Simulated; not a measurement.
The berkelium ion Bk4+, configuration [Rn] 5f7 (the NIST ground configuration). Calculated with a radial shooting solver on a logarithmic mesh with Libxc functionals: scalar-relativistic Kohn-Sham, PBE, spin-unpolarised, spherical densities, finite nucleus; Fermi nuclear charge, rms radius 5.82 fm (estimated from 0.836 A^(1/3) + 0.57 fm).

Normalised radial functions P(r) = r R(r), r in bohr:

r	4f	6p	5f
0.002224	0.0000	0.0100	0.0000
0.002568	0.0000	0.0125	0.0000
0.002966	0.0000	0.0156	0.0000
0.003425	0.0000	0.0195	0.0000
0.003987	0.0000	0.0244	0.0000
0.004605	0.0000	0.0302	0.0000
0.005318	0.0001	0.0373	0.0000
0.006142	0.0001	0.0457	0.0000
0.007093	0.0001	0.0558	0.0001
0.008258	0.0003	0.0683	0.0001
0.009537	0.0004	0.0820	0.0002
0.01101	0.0007	0.0973	0.0003
0.01272	0.0012	0.1141	0.0005
0.01469	0.0020	0.1318	0.0008
0.0171	0.0035	0.1502	0.0013
0.01975	0.0057	0.1659	0.0021
0.02281	0.0093	0.1778	0.0035
0.02634	0.0151	0.1831	0.0056
0.03042	0.0242	0.1788	0.0090
0.03541	0.0393	0.1601	0.0145
0.0409	0.0613	0.1261	0.0227
0.04723	0.0942	0.0750	0.0348
0.05455	0.1423	0.0080	0.0524
0.063	0.2106	-0.0697	0.0774
0.07276	0.3048	-0.1484	0.1115
0.0847	0.4382	-0.2167	0.1594
0.09782	0.6005	-0.2495	0.2168
0.113	0.7975	-0.2350	0.2848
0.1305	1.0230	-0.1645	0.3595
0.1507	1.2629	-0.0425	0.4336
0.1754	1.5072	0.1178	0.4986
0.2026	1.7002	0.2589	0.5323
0.234	1.8243	0.3423	0.5229
0.2702	1.8538	0.3288	0.4566
0.312	1.7761	0.2043	0.3261
0.3633	1.5842	-0.0221	0.1218
0.4195	1.3240	-0.2642	-0.1198
0.4845	1.0259	-0.4520	-0.3822
0.5595	0.7318	-0.5130	-0.6330
0.6462	0.4761	-0.4094	-0.8389
0.7523	0.2705	-0.1380	-0.9790
0.8688	0.1408	0.2067	-1.0269
1.003	0.0646	0.5489	-0.9971
1.159	0.0258	0.8102	-0.9062
1.338	0.0088	0.9430	-0.7754
1.546	0.0025	0.9380	-0.6256
1.799	0.0005	0.8113	-0.4671
2.078	0.0001	0.6257	-0.3311
2.4	0.0000	0.4289	-0.2183
2.771	0.0000	0.2602	-0.1329
3.201	0.0000	0.1380	-0.0735
3.726	0.0000	0.0596	-0.0347
4.303	0.0000	0.0224	-0.0148
4.97	0.0000	0.0069	-0.0053

4f: eigenvalue -537.44 eV, 0 radial nodes, <r> = 0.321 bohr, 90 % of the charge inside 0.495 bohr. 6p: eigenvalue -64.388 eV, 4 radial nodes at r = 0.0554, 0.157, 0.358, 0.799 bohr, <r> = 1.58 bohr, 90 % of the charge inside 2.25 bohr. 5f: eigenvalue -47.576 eV, 1 radial node at r = 0.392 bohr, <r> = 1.11 bohr, 90 % of the charge inside 1.74 bohr.

The run behind this took 0.13 s of wall time on one thread (processor not recorded).
